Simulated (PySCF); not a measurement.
**Excited states of At(7+) (astatine, charge +7)**

Ground state [Xe] 4f14 5d10, ¹S. All numbers are calculated (PySCF 2.14, scalar relativity through the core potential, in aug-cc-pVQZ-PP with ECP60MDF (7s7p5d3f2g, 92 functions)). Vertical excitation energies in eV without spin-orbit coupling; excited terms of each kind are numbered among those the solver found. Frozen: 5s2 5p6.

```json
{"term": "1 3D", "leading excitation": "5d → s", "EOM-EE-CCSD": "30.954"}
{"term": "1 1D", "leading excitation": "5d → s", "EOM-EE-CCSD": "32.071"}
{"term": "1 3P°", "leading excitation": "5d → p", "EOM-EE-CCSD": "48.823"}
{"term": "1 3F°", "leading excitation": "5d → p", "EOM-EE-CCSD": "49.551"}
{"term": "1 1F°", "leading excitation": "5d → p", "EOM-EE-CCSD": "50.125"}
{"term": "1 1D°", "leading excitation": "5d → p", "EOM-EE-CCSD": "50.848"}
{"term": "1 1P°", "leading excitation": "5d → p", "EOM-EE-CCSD": "50.899"}
{"term": "1 3D°", "leading excitation": "5d → p", "EOM-EE-CCSD": "50.907"}
{"term": "1 3G", "leading excitation": "5d → d", "EOM-EE-CCSD": "71.579"}
{"term": "1 1G", "leading excitation": "5d → d", "EOM-EE-CCSD": "71.912"}
{"term": "2 3D", "leading excitation": "5d → d", "EOM-EE-CCSD": "71.964"}
{"term": "1 1F", "leading excitation": "5d → d", "EOM-EE-CCSD": "72.460"}
```

The spin-orbit splitting of the hole, absent here, rivals or exceeds the spacing of these terms, so the LS terms are model states.

The solver can miss terms.

Time and hardware: the PySCF run behind this took 5.8 min of wall time on one thread of Arm Neoverse V1. The host was shared with other jobs, which can slow a run.
